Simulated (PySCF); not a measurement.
PySCF job for Al(Cl)3(NH3) (AlCl3H3N), SMILES N.[Cl][Al]([Cl])[Cl] (of its parts, which are bonded in the computed structure), neutral, multiplicity 1, PBE/def2-TZVP. Geometry optimised at B3LYP-D3(BJ)/def2-SVP. The isomer is the one that the SMILES or the coordinates give; other isomers of the formula were not compared.

```python
import numpy as np
from pyscf import gto, scf, dft, lo
from pyscf.data import radii
from pyscf.prop.polarizability import rks as pol

mol = gto.M(
    atom='''
    Al    0.00000000    0.00000000    0.01557665
    Cl   -1.80981008    1.04489434    0.41001565
    Cl    1.80981008    1.04489434    0.41001565
    Cl   -0.00000001   -2.08978868    0.41001565
    N     0.00000000    0.00000000   -2.00355315
    H     0.00000001   -0.95905957   -2.36280751
    H     0.83056996    0.47952978   -2.36280752
    H    -0.83056994    0.47952979   -2.36280752
    ''',
    basis='def2-TZVP',
    charge=0,
    spin=0,
    max_memory=1600,
    verbose=4,
)
mf = dft.RKS(mol, xc='pbe').density_fit(auxbasis='def2-universal-jkfit')
mf.grids.level = 3
mf.conv_tol = 1e-10
mf.max_cycle = 100
mf.kernel()
mf.analyze()

# [left out here: the lines that compute and print the populations, bond orders and multipoles]
```

Program output:

```
[...]
MO #111 energy= 1.71065270630749   occ= 0
MO #112 energy= 1.71696398942758   occ= 0
MO #113 energy= 1.71696425653846   occ= 0
MO #114 energy= 1.75177846567382   occ= 0
MO #115 energy= 1.76896369157944   occ= 0
MO #116 energy= 1.80816523589607   occ= 0
MO #117 energy= 1.80816617552871   occ= 0
MO #118 energy= 1.80920951195147   occ= 0
MO #119 energy= 1.8306775480213    occ= 0
MO #120 energy= 1.8306811428706    occ= 0
MO #121 energy= 1.86623247024443   occ= 0
MO #122 energy= 1.89066180594187   occ= 0
MO #123 energy= 1.89066603696998   occ= 0
MO #124 energy= 1.9463920196662    occ= 0
MO #125 energy= 1.94639280625438   occ= 0
MO #126 energy= 1.95599240312144   occ= 0
MO #127 energy= 1.99153137352033   occ= 0
MO #128 energy= 1.99153255782622   occ= 0
MO #129 energy= 1.99689878021687   occ= 0
MO #130 energy= 2.01566463995756   occ= 0
MO #131 energy= 2.01638446483802   occ= 0
MO #132 energy= 2.01638560866254   occ= 0
MO #133 energy= 2.01945507621572   occ= 0
MO #134 energy= 2.0194569357921    occ= 0
MO #135 energy= 2.02741434651562   occ= 0
MO #136 energy= 2.03752924411387   occ= 0
MO #137 energy= 2.10316344809837   occ= 0
MO #138 energy= 2.10316392603126   occ= 0
MO #139 energy= 2.13022705678457   occ= 0
MO #140 energy= 2.13022775120691   occ= 0
MO #141 energy= 2.14223895011319   occ= 0
MO #142 energy= 2.15150077944284   occ= 0
MO #143 energy= 2.17529043405852   occ= 0
MO #144 energy= 2.17529066951496   occ= 0
MO #145 energy= 2.18134754468655   occ= 0
MO #146 energy= 2.18135113677504   occ= 0
MO #147 energy= 2.18489619161128   occ= 0
MO #148 energy= 2.2229062584712    occ= 0
MO #149 energy= 2.2229101519841    occ= 0
MO #150 energy= 2.23706443413641   occ= 0
MO #151 energy= 2.25476657415771   occ= 0
MO #152 energy= 2.2547696779493    occ= 0
MO #153 energy= 2.33757833639828   occ= 0
MO #154 energy= 2.34348806674915   occ= 0
MO #155 energy= 2.34348855351268   occ= 0
MO #156 energy= 2.37712694777586   occ= 0
MO #157 energy= 2.37712736837236   occ= 0
MO #158 energy= 2.41004783249326   occ= 0
MO #159 energy= 2.43878789780638   occ= 0
MO #160 energy= 2.50015303414956   occ= 0
MO #161 energy= 2.50015706752379   occ= 0
MO #162 energy= 2.67079477004245   occ= 0
MO #163 energy= 2.67715031864812   occ= 0
MO #164 energy= 2.83150435965962   occ= 0
MO #165 energy= 2.83150510982726   occ= 0
MO #166 energy= 2.90913158639152   occ= 0
MO #167 energy= 3.08324288557793   occ= 0
MO #168 energy= 3.08324573851015   occ= 0
MO #169 energy= 3.87553879217731   occ= 0
MO #170 energy= 4.12521665363443   occ= 0
MO #171 energy= 4.1252177407818    occ= 0
MO #172 energy= 4.21049216106009   occ= 0
MO #173 energy= 4.58402456826183   occ= 0
MO #174 energy= 4.58402941813501   occ= 0
MO #175 energy= 4.68934410073745   occ= 0
MO #176 energy= 4.68934466293785   occ= 0
MO #177 energy= 4.71075637489872   occ= 0
MO #178 energy= 5.14883143291654   occ= 0
MO #179 energy= 5.1488374262629    occ= 0
MO #180 energy= 5.53299338760106   occ= 0
MO #181 energy= 7.75747696001603   occ= 0
MO #182 energy= 9.23145245668533   occ= 0
MO #183 energy= 9.23145340414532   occ= 0
MO #184 energy= 9.27634556157252   occ= 0
MO #185 energy= 10.5539552917302   occ= 0
MO #186 energy= 10.5539602249945   occ= 0
MO #187 energy= 10.5702552274827   occ= 0
MO #188 energy= 10.5702889520421   occ= 0
MO #189 energy= 10.6105475264652   occ= 0
MO #190 energy= 10.6159979310135   occ= 0
MO #191 energy= 10.7922874670899   occ= 0
MO #192 energy= 10.8302870142716   occ= 0
MO #193 energy= 10.8302884530999   occ= 0
MO #194 energy= 24.611858585676    occ= 0
MO #195 energy= 24.6118629916638   occ= 0
MO #196 energy= 24.7449185236246   occ= 0
MO #197 energy= 31.2432910957828   occ= 0
 ** Mulliken pop on meta-lowdin orthogonal AOs  **
 ** Mulliken pop  **
pop of  0 Al 1s           1.99997
pop of  0 Al 2s           1.99944
pop of  0 Al 3s           0.71500
pop of  0 Al 4s           0.01131
pop of  0 Al 5s           0.00027
pop of  0 Al 2px          1.99974
pop of  0 Al 2py          1.99974
pop of  0 Al 2pz          1.99974
pop of  0 Al 3px          0.49211
pop of  0 Al 3py          0.49211
pop of  0 Al 3pz          0.43795
pop of  0 Al 4px          0.01378
pop of  0 Al 4py          0.01378
pop of  0 Al 4pz          0.00591
pop of  0 Al 5px          0.00129
pop of  0 Al 5py          0.00129
pop of  0 Al 5pz          0.00046
pop of  0 Al 6px          0.00030
pop of  0 Al 6py          0.00030
pop of  0 Al 6pz          0.00016
pop of  0 Al 3dxy         0.01038
pop of  0 Al 3dyz         0.00770
pop of  0 Al 3dz^2        0.00992
pop of  0 Al 3dxz         0.00770
pop of  0 Al 3dx2-y2      0.01038
pop of  0 Al 4dxy         0.00273
pop of  0 Al 4dyz         0.00135
pop of  0 Al 4dz^2        0.00209
pop of  0 Al 4dxz         0.00135
pop of  0 Al 4dx2-y2      0.00273
pop of  0 Al 4f-3         0.00204
pop of  0 Al 4f-2         0.00029
pop of  0 Al 4f-1         0.00055
pop of  0 Al 4f+0         0.00115
pop of  0 Al 4f+1         0.00055
pop of  0 Al 4f+2         0.00029
pop of  0 Al 4f+3         0.00155
pop of  1 Cl 1s           1.99999
pop of  1 Cl 2s           1.99964
pop of  1 Cl 3s           1.84043
pop of  1 Cl 4s           0.00135
pop of  1 Cl 5s           0.00022
pop of  1 Cl 2px          1.99988
pop of  1 Cl 2py          1.99989
pop of  1 Cl 2pz          1.99989
pop of  1 Cl 3px          1.74058
pop of  1 Cl 3py          1.85418
pop of  1 Cl 3pz          1.90293
pop of  1 Cl 4px          0.00071
pop of  1 Cl 4py          0.00084
pop of  1 Cl 4pz          0.00078
pop of  1 Cl 5px          0.00051
pop of  1 Cl 5py          0.00027
pop of  1 Cl 5pz          0.00017
pop of  1 Cl 6px          0.00007
pop of  1 Cl 6py          0.00010
pop of  1 Cl 6pz          0.00010
pop of  1 Cl 3dxy         0.00567
pop of  1 Cl 3dyz         0.00105
pop of  1 Cl 3dz^2        0.00232
pop of  1 Cl 3dxz         0.00256
pop of  1 Cl 3dx2-y2      0.00369
pop of  1 Cl 4dxy         0.00050
pop of  1 Cl 4dyz         0.00012
pop of  1 Cl 4dz^2        0.00022
pop of  1 Cl 4dxz         0.00028
pop of  1 Cl 4dx2-y2      0.00037
pop of  1 Cl 4f-3         0.00045
pop of  1 Cl 4f-2         0.00015
pop of  1 Cl 4f-1         0.00006
pop of  1 Cl 4f+0         0.00009
pop of  1 Cl 4f+1         0.00017
pop of  1 Cl 4f+2         0.00007
pop of  1 Cl 4f+3         0.00019
pop of  2 Cl 1s           1.99999
pop of  2 Cl 2s           1.99964
pop of  2 Cl 3s           1.84043
pop of  2 Cl 4s           0.00135
pop of  2 Cl 5s           0.00022
pop of  2 Cl 2px          1.99988
pop of  2 Cl 2py          1.99989
pop of  2 Cl 2pz          1.99989
pop of  2 Cl 3px          1.74058
pop of  2 Cl 3py          1.85418
pop of  2 Cl 3pz          1.90293
pop of  2 Cl 4px          0.00071
pop of  2 Cl 4py          0.00084
pop of  2 Cl 4pz          0.00078
pop of  2 Cl 5px          0.00051
pop of  2 Cl 5py          0.00027
pop of  2 Cl 5pz          0.00017
pop of  2 Cl 6px          0.00007
pop of  2 Cl 6py          0.00010
pop of  2 Cl 6pz          0.00010
pop of  2 Cl 3dxy         0.00567
pop of  2 Cl 3dyz         0.00105
pop of  2 Cl 3dz^2        0.00232
pop of  2 Cl 3dxz         0.00256
pop of  2 Cl 3dx2-y2      0.00369
pop of  2 Cl 4dxy         0.00050
pop of  2 Cl 4dyz         0.00012
pop of  2 Cl 4dz^2        0.00022
pop of  2 Cl 4dxz         0.00028
pop of  2 Cl 4dx2-y2      0.00037
pop of  2 Cl 4f-3         0.00045
pop of  2 Cl 4f-2         0.00015
pop of  2 Cl 4f-1         0.00006
pop of  2 Cl 4f+0         0.00009
pop of  2 Cl 4f+1         0.00017
pop of  2 Cl 4f+2         0.00007
pop of  2 Cl 4f+3         0.00019
pop of  3 Cl 1s           1.99999
pop of  3 Cl 2s           1.99964
pop of  3 Cl 3s           1.84043
pop of  3 Cl 4s           0.00135
pop of  3 Cl 5s           0.00022
pop of  3 Cl 2px          1.99989
pop of  3 Cl 2py          1.99988
pop of  3 Cl 2pz          1.99989
pop of  3 Cl 3px          1.91097
pop of  3 Cl 3py          1.68378
pop of  3 Cl 3pz          1.90293
pop of  3 Cl 4px          0.00090
pop of  3 Cl 4py          0.00065
pop of  3 Cl 4pz          0.00078
pop of  3 Cl 5px          0.00015
pop of  3 Cl 5py          0.00062
pop of  3 Cl 5pz          0.00017
pop of  3 Cl 6px          0.00011
pop of  3 Cl 6py          0.00005
pop of  3 Cl 6pz          0.00010
pop of  3 Cl 3dxy         0.00270
pop of  3 Cl 3dyz         0.00332
pop of  3 Cl 3dz^2        0.00232
pop of  3 Cl 3dxz         0.00030
pop of  3 Cl 3dx2-y2      0.00666
pop of  3 Cl 4dxy         0.00030
pop of  3 Cl 4dyz         0.00036
pop of  3 Cl 4dz^2        0.00022
pop of  3 Cl 4dxz         0.00004
pop of  3 Cl 4dx2-y2      0.00057
pop of  3 Cl 4f-3         0.00045
pop of  3 Cl 4f-2         0.00002
pop of  3 Cl 4f-1         0.00023
pop of  3 Cl 4f+0         0.00009
pop of  3 Cl 4f+1         0.00001
pop of  3 Cl 4f+2         0.00019
pop of  3 Cl 4f+3         0.00019
pop of  4 N 1s            1.99989
pop of  4 N 2s            1.33744
pop of  4 N 3s            0.00180
pop of  4 N 4s            0.00215
pop of  4 N 5s            0.00018
pop of  4 N 2px           1.28119
pop of  4 N 2py           1.28119
pop of  4 N 2pz           1.57556
pop of  4 N 3px           0.00104
pop of  4 N 3py           0.00104
pop of  4 N 3pz           0.00496
pop of  4 N 4px           0.00064
pop of  4 N 4py           0.00064
pop of  4 N 4pz           0.00057
pop of  4 N 3dxy          0.00094
pop of  4 N 3dyz          0.00156
pop of  4 N 3dz^2         0.00029
pop of  4 N 3dxz          0.00156
pop of  4 N 3dx2-y2       0.00094
pop of  4 N 4dxy          0.00004
pop of  4 N 4dyz          0.00016
pop of  4 N 4dz^2         0.00003
pop of  4 N 4dxz          0.00016
pop of  4 N 4dx2-y2       0.00004
pop of  4 N 4f-3          0.00084
pop of  4 N 4f-2          0.00006
pop of  4 N 4f-1          0.00004
pop of  4 N 4f+0          0.00060
pop of  4 N 4f+1          0.00004
pop of  4 N 4f+2          0.00006
pop of  4 N 4f+3          0.00000
pop of  5 H 1s            0.71369
pop of  5 H 2s            0.00541
pop of  5 H 3s            0.00458
pop of  5 H 2px           0.00011
pop of  5 H 2py           0.00072
pop of  5 H 2pz           0.00068
pop of  6 H 1s            0.71369
pop of  6 H 2s            0.00541
pop of  6 H 3s            0.00458
pop of  6 H 2px           0.00056
pop of  6 H 2py           0.00026
pop of  6 H 2pz           0.00068
pop of  7 H 1s            0.71369
pop of  7 H 2s            0.00541
pop of  7 H 3s            0.00458
pop of  7 H 2px           0.00056
pop of  7 H 2py           0.00026
pop of  7 H 2pz           0.00068
 [note: PySCF takes these on meta-Lowdin orbitals]
 ** Mulliken atomic charges  **
charge of    0Al =      0.75256
charge of    1Cl =     -0.36046
charge of    2Cl =     -0.36046
charge of    3Cl =     -0.36045
charge of    4N =     -0.49564
charge of    5H =      0.27482
charge of    6H =      0.27481
charge of    7H =      0.27481
Dipole moment(X, Y, Z, Debye):  0.00000, -0.00009, -6.08998
Mulliken charges [ 0.4322 -0.2696 -0.2696 -0.2696 -0.4838  0.2868  0.2868  0.2868] spin [0. 0. 0. 0. 0. 0. 0. 0.]
lowdin charges [-1.2953  0.2583  0.2583  0.2583 -0.0534  0.1913  0.1913  0.1913] spin [0. 0. 0. 0. 0. 0. 0. 0.]
meta_lowdin charges [ 0.7526 -0.3605 -0.3605 -0.3605 -0.4956  0.2748  0.2748  0.2748] spin [0. 0. 0. 0. 0. 0. 0. 0.]
IAO charges [ 0.8735 -0.3872 -0.3872 -0.3872 -0.6397  0.3093  0.3093  0.3093] spin [0. 0. 0. 0. 0. 0. 0. 0.]
bond order Al1-Cl2: Mayer 1.162, Wiberg (Lowdin) 1.927
bond order Al1-Cl3: Mayer 1.162, Wiberg (Lowdin) 1.927
bond order Al1-Cl4: Mayer 1.162, Wiberg (Lowdin) 1.927
bond order Al1-N5: Mayer 0.577, Wiberg (Lowdin) 0.855
bond order N5-H6: Mayer 0.898, Wiberg (Lowdin) 0.922
bond order N5-H7: Mayer 0.898, Wiberg (Lowdin) 0.922
bond order N5-H8: Mayer 0.898, Wiberg (Lowdin) 0.922
dipole / D [ 0.00e+00 -1.00e-04 -6.09e+00] traceless quadrupole (Buckingham) / D A [[-9.3926 -0.     -0.    ]
 [-0.     -9.3922 -0.    ]
 [-0.     -0.     18.7848]]
ESP charges [ 0.4854 -0.2516 -0.2516 -0.2496 -1.0019  0.4186  0.4254  0.4254]
Isotropic polarizability 69.4223665555
Polarizability anisotropy 9.6607233312
```

Self-consistency was reached.

Cost: very roughly 60 core-seconds.
